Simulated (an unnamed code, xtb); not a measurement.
One start, two levels: H8O3Si3 (intended: SMILES O[SiH2][Si@H](O)O[SiH3]), H11 moved onto Si6.

```xyz
14

O     -0.7772    -0.0859     2.2409
Si     0.0630    -1.3758     1.4829
Si     0.2726    -0.9615    -0.7047
O      1.1365    -2.2551    -1.4294
O      1.1620     0.4976    -0.9299
Si     0.0083     1.7650    -1.0919
H     -0.1130     0.6466     2.2953
H      1.3984    -1.5154     2.0828
H     -0.6887    -2.6256     1.6682
H     -1.0689    -0.9065    -1.3144
H     -0.4430     0.3837    -0.8699
H     -0.8831     1.8120     0.0775
H      0.7172     3.0492    -1.1907
H     -0.7840     1.5714    -2.3168
```
Charge 0, spin multiplicity 1.

With GFN2-xTB in xtb the first stationary point (very flat minimum (lowest mode 1i cm⁻¹; its symmetry is not resolved)) lies 591.2 kJ/mol below the start; it ends as a complex of H6O3Si3 + H2 (closest contact Si3···H10 2.9 Å), SMILES O=[Si](O[SiH3])[SiH2]O.[H][H]; point group C1.

**Question.** What does B3LYP (VWN5)/def2-TZVP, restricted (unnamed code) give from the same start?

**Answer.** The same connectivity: the first stationary point (very flat minimum (lowest mode 15 cm⁻¹; its symmetry is not resolved)) lies 615.0 kJ/mol below the start; it ends as a complex of H6O3Si3 + H2 (closest contact O4···H10 2.5 Å), SMILES O=[Si](O[SiH3])[SiH2]O.[H][H]; point group C1.
Distances (Å): O1–Si2 1.649, O1–H7 0.961, Si2–Si3 2.362, Si2–H8 1.484, Si2–H9 1.474, Si3–O4 1.522, Si3–O5 1.624, O5–Si6 1.669, Si6–H12 1.478, Si6–H13 1.477, Si6–H14 1.477, H10–H11 0.747; angles (°): Si2–O1–H7 119.4, O1–Si2–Si3 111.6, O1–Si2–H8 112.8, O1–Si2–H9 106.8, Si3–Si2–H8 106.5, Si3–Si2–H9 108.9, H8–Si2–H9 110.2, Si2–Si3–O4 125.5, Si2–Si3–O5 109.1, O4–Si3–O5 125.4, Si3–O5–Si6 142.0, O5–Si6–H12 106.5, O5–Si6–H13 109.7, O5–Si6–H14 109.6 (the first ones only); closest contact between the pieces: O4···H10 2.54. Distances between the pieces and their soft modes are only loosely converged.
B3LYP (VWN5): Another start of this set ends 145.4 kJ/mol lower at this level (the intended structure, SMILES O[SiH2][Si@H](O)O[SiH3]; C1). Bonds are judged by distance (1.2 times the sum of covalent radii, 1.32 for bridging hydrogen, 1.5 where pieces are held stiffly; atoms across a flat four-ring of two O, N, S or halogen bridges, and doubly bridged s-block atoms, are not joined).
